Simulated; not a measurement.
The cluster BC7, relaxed as a doublet with UKS PBE-D4/def2-SVP, starting from the GFN1-xTB geometry. Force threshold 0.02 eV/Å.

The relaxation made no stability test and no search for a lower SCF solution. Another isomer (doublet) lies 1.29 eV lower at PBE0-D4/def2-TZVP; other spin states weren't run for this one.

Start:

Cartesian coordinates in Å:
```
B 1.853 -0.108 -0.645
C 0.096 -1.326 0.337
C 1.171 1.181 -0.624
C -0.012 1.374 -0.238
C -2.270 0.058 0.497
C 1.368 -1.220 0.061
C -1.055 -0.722 0.427
C -1.151 0.764 0.185
```

(1) Estimate the energy that the relaxation releases and the steps that it takes.

(2) Does the start keep its bonding?

(3) Predict the relaxed structure.

Results:

(1) 17.3 kJ/mol, in 17 steps; 21 s on 4 threads of Arm Neoverse V2 on a shared host. No frequencies were taken in this run, so the end may be a saddle point.

(2) By distances, no bond broke or formed. The bond that changes most is C7–C8, from 1.51 to 1.45 Å (atoms count from 1).

(3) 
Cartesian coordinates in Å:
```
B 1.964 -0.073 -0.653
C 0.065 -1.415 0.311
C 1.203 1.168 -0.498
C -0.054 1.403 -0.363
C -2.254 0.064 0.668
C 1.302 -1.167 0.060
C -1.083 -0.694 0.406
C -1.143 0.714 0.069
```
Bond lengths: 7 × C–C 1.29 to 1.45 Å; 2 × B–C 1.46 Å.
